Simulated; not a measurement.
Lr+, configuration [Rn] 5f14 7s2.

Calculated with a radial shooting solver on a logarithmic mesh with Libxc functionals: non-relativistic Kohn-Sham, BP86, spin-polarised, spherical densities, point nucleus; relativity is left out, which matters for an element this heavy.

Energy parts (hartree):
| part | energy |
|---|---|
| total | -33565.5381 |
| kinetic | 33559.3411 |
| electron-nucleus | -79631.4859 |
| Hartree | 13034.1297 |
| exchange-correlation | -527.5228 |

Orbitals (lengths in bohr, moments of r in powers of bohr; <r^-3> diverges for s and p1/2):
orbital,occ.,eigenvalue (hartree),<r^2>,<r^4>,<r^-3>,<r>
1s,2,-4668.191,0.0002874,2.077e-07,-,0.01467
2s,2,-828.4026,0.004375,0.00003191,-,0.06113
2p,6,-804.5965,0.003202,0.00001964,40050,0.05148
3s,2,-216.5832,0.02591,0.0009904,-,0.1509
3p,6,-204.6293,0.02350,0.0008489,9290,0.1427
3d,10,-182.2728,0.01759,0.0005287,1712,0.1230
4s,2,-57.90069,0.1119,0.01761,-,0.3156
4p,6,-52.15520,0.1110,0.01767,2536,0.3132
4d,10,-41.37749,0.1071,0.01728,436.0,0.3057
4f,14,-26.26673,0.09434,0.01509,119.5,0.2858
5s,2,-12.94430,0.4468,0.2781,-,0.6327
5p,6,-10.55835,0.4783,0.3244,661.3,0.6532
5d,10,-6.29398,0.5669,0.4796,97.88,0.7070
5f,14,-1.16339,1.014,1.991,16.31,0.9209
6s,2,-1.96969,2.305,7.699,-,1.437
6p,6,-1.30933,2.923,12.89,95.09,1.612
7s,2,-0.35995,15.69,356.5,-,3.752

The highest occupied level is 7s at -9.795 eV. Summed over all electrons, <r^2> = 80.83 bohr^2, which gives a Langevin (diamagnetic) susceptibility term of -64 x 10^-6 cm^3/mol.

The run behind this took 0.26 s of wall time on one thread (processor not recorded).
